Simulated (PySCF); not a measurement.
Finite-field polarisability of F²⁺ (fluorine, charge +2)

[He] 2s2 2p3, high-spin 4S determinant. All numbers are calculated (PySCF 2.14, the spin-free X2C one-electron Hamiltonian (Gaussian nucleus), in aug-cc-pVQZ-DK (6s5p4d3f2g, 80 functions)). Frozen: 1s2. Energy changes in a uniform field (μhartree):

```csv
axis,F (au),HF,MP2,CCSD,CCSD(T)
x,0.013,-107.122,-102.742,-102.814,-102.809
x,0.026,-428.481,-410.980,-411.271,-411.251
```

(1) Derive α along x at CCSD(T) from the two fields.

(2) And the mean polarisability at each level?

## Answers

(1) With ΔE = −αF²/2 − γF⁴/24, α = −(16 ΔE(F) − ΔE(2F))/(6F²) = 1.217 bohr³.

(2) HF 1.268, MP2 1.216, CCSD 1.217, CCSD(T) 1.217 bohr³.
